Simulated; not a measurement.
Coupled-cluster diagnostics for GeC₆⁺.

Geometry of the doublet (PBE0-D4/def2-SVP):

```xyz
7

Ge    1.046   -3.593    1.267
C    -0.154    0.471   -0.157
C    -0.817    1.243   -1.126
C    -0.697    2.670   -0.988
C    -0.128    1.861    0.056
C     0.209   -0.758    0.274
C     0.541   -1.894    0.673
```

Correlated methods freeze 15 core orbitals; core or outer-core shells of Ge are correlated, in sets that lack core-valence functions. Another isomer (doublet) lies 1.03 eV lower at PBE0-D4/def2-TZVP; other spin states weren't run for this one.

Question: Estimate the CCSD(T) correlation energy, the shares of MP2 and (T), T1 and the reference's ⟨S²⟩ for: charge 1, doublet, own geometry in def2-SVP; and the rough time on 4 threads of Arm Neoverse V1 on a shared host.

Answer: 
```csv
state,basis,correlation (eV),MP2 share (%),(T) share (%),T1,⟨S²⟩ (pure),wall time,remarks
"charge 1, doublet, own geometry",def2-SVP,-26.028,91.2,5.4,0.035,1.10 (0.75),43 s,spin-contaminated
```
Customary marks for T1 are 0.02 (closed shells), 0.045 (open shells) and about 0.05 (3d metals). T1 exceeds 0.02 in 1 of 1 rows and 0.045 in 0; the higher it lies, the less the single-reference result can be trusted.
